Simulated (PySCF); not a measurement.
Geometries of 3 isomers of C3H9BO, from PBE0-D3(BJ)/def2-SVP geometry optimisation, gas phase (PySCF). One conformer each, no zero-point energy, no frequencies.

Question: Which isomer lies lowest at this level?
A.
```xyz
14
angstrom
B      2.527   -0.237   -0.015
C      1.186    0.485    0.300
C     -0.099   -0.193   -0.114
O     -1.188    0.598    0.263
C     -2.419    0.042   -0.074
H      2.568   -1.315   -0.569
H      3.572    0.285    0.302
H      1.238    1.502   -0.137
H      1.171    0.690    1.390
H     -0.169   -1.199    0.353
H     -0.105   -0.363   -1.212
H     -3.208    0.730    0.261
H     -2.524   -0.106   -1.168
H     -2.581   -0.940    0.414
```
B.
```xyz
14
angstrom
B      2.000   -0.632   -0.484
O      0.747   -0.782   -0.042
C     -0.244    0.237   -0.138
C     -0.688    0.603    1.265
C     -1.377   -0.278   -1.002
H      2.352    0.412   -0.999
H      2.747   -1.573   -0.344
H      0.216    1.119   -0.620
H      0.155    0.995    1.852
H     -1.476    1.370    1.234
H     -1.084   -0.284    1.782
H     -1.808   -1.191   -0.563
H     -1.017   -0.521   -2.013
H     -2.172    0.477   -1.089
```
C.
```xyz
14
angstrom
C      1.809    0.178    0.110
C      0.728   -0.068    1.167
B     -0.665   -0.453    0.528
C     -1.533    0.595   -0.277
O     -1.092   -1.732    0.710
H      2.780    0.429    0.566
H      1.542    1.010   -0.562
H      1.969   -0.711   -0.521
H      0.604    0.848    1.773
H      1.052   -0.864    1.858
H     -2.056    1.242    0.451
H     -0.911    1.269   -0.887
H     -2.303    0.151   -0.928
H     -1.935   -1.907    0.279
```

Answer: C. That is `CCB(C)O`, 25.6 kcal/mol below the next.

| SMILES | atoms numbered as above | E (Eh) | relative (kcal/mol) | relative (kJ/mol) | dipole (D) |
| --- | --- | --- | --- | --- | --- |
| CCB(C)O | [CH3:1][CH2:2][B:3]([CH3:4])[OH:5] | -219.46210 | 0.0 | 0.0 | 1.48 |
| BOC(C)C | [BH2:1][O:2][CH:3]([CH3:4])[CH3:5] | -219.42132 | 25.6 | 107.1 | 1.94 |
| BCCOC | [BH2:1][CH2:2][CH2:3][O:4][CH3:5] | -219.34310 | 74.7 | 312.5 | 0.91 |

As drawn, the lowest has an O–H bond and a B–O bond, which the highest lacks.

Timing: 3 timed runs behind this (PBE0-D3(BJ)/def2-SVP geometry optimisation; inputs of 14 atoms) took 21 to 49 s of wall time each, on one thread of Arm Neoverse N1 or Arm Neoverse V2 (where recorded). Some hosts were shared with other jobs, which can slow a run.
